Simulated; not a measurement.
All-electron atom: Mo8+ in [Ar] 3d10 4s2 4p3 4f1 (not the ground configuration). Method: Dirac Kohn-Sham, PBEsol, spin-unpolarised, spherical densities, finite nucleus; open shells fill j = l - 1/2 first; Fermi nuclear charge, rms radius 4.4091 fm; computed with a radial shooting solver on a logarithmic mesh with Libxc functionals.

Normalised radial functions P(r) = r R(r) (large component), r in bohr:

| r | 3d3/2 | 4s1/2 | 4d3/2 |
|---|---|---|---|
| 0.001198 | 0.0000 | 0.0443 | 0.0000 |
| 0.00156 | 0.0000 | 0.0561 | 0.0000 |
| 0.002031 | 0.0000 | 0.0706 | 0.0000 |
| 0.002666 | 0.0001 | 0.0889 | 0.0000 |
| 0.003472 | 0.0001 | 0.1103 | 0.0000 |
| 0.004521 | 0.0002 | 0.1351 | 0.0001 |
| 0.005886 | 0.0004 | 0.1631 | 0.0002 |
| 0.007726 | 0.0009 | 0.1936 | 0.0004 |
| 0.01006 | 0.0018 | 0.2220 | 0.0008 |
| 0.0131 | 0.0037 | 0.2441 | 0.0016 |
| 0.01706 | 0.0075 | 0.2525 | 0.0032 |
| 0.02239 | 0.0155 | 0.2357 | 0.0066 |
| 0.02916 | 0.0307 | 0.1825 | 0.0130 |
| 0.03796 | 0.0594 | 0.0833 | 0.0251 |
| 0.04943 | 0.1116 | -0.0617 | 0.0472 |
| 0.06489 | 0.2056 | -0.2368 | 0.0867 |
| 0.08449 | 0.3542 | -0.3792 | 0.1485 |
| 0.11 | 0.5741 | -0.4152 | 0.2385 |
| 0.1433 | 0.8632 | -0.2714 | 0.3525 |
| 0.188 | 1.1944 | 0.0695 | 0.4708 |
| 0.2448 | 1.4647 | 0.4563 | 0.5375 |
| 0.3188 | 1.5769 | 0.6511 | 0.4907 |
| 0.4151 | 1.4569 | 0.4401 | 0.2777 |
| 0.5406 | 1.1256 | -0.1563 | -0.0975 |
| 0.7096 | 0.6897 | -0.8410 | -0.5584 |
| 0.9239 | 0.3287 | -1.1616 | -0.9083 |
| 1.203 | 0.1123 | -0.9853 | -0.9926 |
| 1.567 | 0.0248 | -0.5422 | -0.7748 |
| 2.056 | 0.0029 | -0.1782 | -0.4104 |
| 2.677 | 0.0002 | -0.0339 | -0.1423 |
| 3.486 | 0.0000 | -0.0031 | -0.0284 |
| 4.54 | 0.0000 | -0.0001 | -0.0027 |

3d3/2: eigenvalue -361.52 eV, 0 radial nodes, <r> = 0.410 bohr, 90 % of the charge inside 0.654 bohr. 4s1/2: eigenvalue -187.82 eV, 3 radial nodes at r = 0.0446, 0.179, 0.509 bohr, <r> = 1.03 bohr, 90 % of the charge inside 1.47 bohr. 4d3/2 (empty): eigenvalue -115.14 eV, 1 radial node at r = 0.509 bohr, <r> = 1.25 bohr, 90 % of the charge inside 1.84 bohr.

Run time: the calculation behind this took 0.08 s (wall time) on one thread (processor not recorded).
